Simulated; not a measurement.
The gradient vanishes at this geometry of H9Si4 (point group C3v).

```xyz
13

Si    -0.6375     2.1764    -0.3232
Si     0.0660    -0.0457    -0.4788
Si     2.2110    -0.5104     0.3208
Si    -1.5614    -1.6746    -0.0854
H      0.4212     3.0813    -0.8714
H     -0.9119     2.5832     1.0941
H     -1.8941     2.3649    -1.1142
H      3.1849     0.4767    -0.2427
H      2.6191    -1.8881    -0.0986
H      2.2834    -0.4365     1.8171
H     -1.0402    -3.0178    -0.4913
H     -2.7875    -1.3671    -0.8871
H     -1.9531    -1.7425     1.3609
```
Charge 0, spin multiplicity 2.

Q: Minimum or saddle, according to PBE/def2-TZVP, unrestricted as run?

A: Minimum. Vibrational wavenumbers (cm⁻¹): 59, 60, 62, 71, 84, 84, 306, 443, 443, 449, 461, 461 (the lowest ones). At this point <S²> = 0.75.
